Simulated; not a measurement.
Spin states of tetrasilane, started from a rough parent molecule geometry. Each multiplicity (1, 3) was relaxed separately from this start (or a copy with other small noise):

```xyz
14

Si     2.1094    -0.8721     0.8841
Si     1.1000     1.1085     0.2782
Si    -0.7226     0.8273    -1.1738
Si    -2.3710    -0.5145    -0.2123
H      3.3305    -0.7176     1.7230
H      1.1541    -1.7399     1.6052
H      2.5011    -1.6671    -0.2825
H      2.0898     2.0269    -0.3181
H      0.6593     1.8256     1.4829
H     -0.2166     0.1794    -2.4356
H     -1.3075     2.1064    -1.6115
H     -2.8683     0.0269     1.0457
H     -3.5879    -0.7185    -1.0514
H     -1.8705    -1.8712     0.0660
```

Charge 0. Energies are electronic, without zero-point terms. Runs at multiplicity 5 are not shown (unconverged, doubtful or too high), so this orders the listed states alone. The multiplicity alone is fixed; the spatial state is the one that the search reached.

Results with PBE/def2-TZVP (unrestricted):

| state | ΔE (kcal/mol) | <S²> | point group | bonding | Hessian |
|---|---|---|---|---|---|
| singlet | 0.0 | 0.00 | C2 | same bonds | minimum |
| triplet | 70.0 | 2.01 | C1 | complex of H5Si2 + H5Si2 (closest contact H···H 3.0 Å), [SiH2][SiH3].[SiH2][SiH3] | very flat minimum (lowest mode 18 cm⁻¹; its symmetry is not resolved) |

- singlet: Bonds (Å): Si1–Si2 2.350, Si1–H5 1.497, Si1–H6 1.497, Si1–H7 1.497, Si2–Si3 2.352, Si2–H8 1.500, Si2–H9 1.500, Si3–Si4 2.350 (the first ones only); angles (°): Si2–Si1–H5 110.9, Si2–Si1–H6 110.2, Si2–Si1–H7 110.1, H5–Si1–H6 108.6, H5–Si1–H7 108.6, H6–Si1–H7 108.4, Si1–Si2–Si3 111.7, Si1–Si2–H8 109.3 (the first ones only).
- triplet: Distances (Å): Si1–Si2 2.340, Si1–H5 1.503, Si1–H6 1.498, Si1–H7 1.497, Si2–H8 1.503, Si2–H9 1.498, Si3–Si4 2.336, Si3–H10 1.498 (the first ones only); angles (°): Si2–Si1–H5 106.8, Si2–Si1–H6 113.5, Si2–Si1–H7 112.3, H5–Si1–H6 108.1, H5–Si1–H7 107.3, H6–Si1–H7 108.6, Si1–Si2–H8 112.7, Si1–Si2–H9 117.2 (the first ones only); closest contact between the pieces: H9···H11 3.03.

triplet: Which piece holds the spin is not read from the run.
triplet: Distances between the pieces and their soft modes are only loosely converged.
